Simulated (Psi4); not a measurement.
The Psi4 input:
```
memory 2 GB

molecule {
0 1
  F    -1.47280910    0.38025170    0.90289400
  C    -0.60161244    0.27084286   -0.10108061
  Cl   -1.16388590    0.86904452   -1.59919652
  C     0.60161244   -0.27084286    0.10108061
  F     1.47280910   -0.38025170   -0.90289400
  Cl    1.16388590   -0.86904452    1.59919652
}

set basis cc-pvdz
set freeze_core true

energy('ccsd(t)')
print_variables()
```

### Question
What does this run give for the number of basis functions, nuclear repulsion energy, MP2 correlation energy?

### Answer

number of basis functions: 92
nuclear repulsion energy: 349.4583 Eh
MP2 correlation energy: -0.8985 Eh

### Question
Roughly what does it cost on one core?

### Answer
about 50 core-seconds (a rough figure).
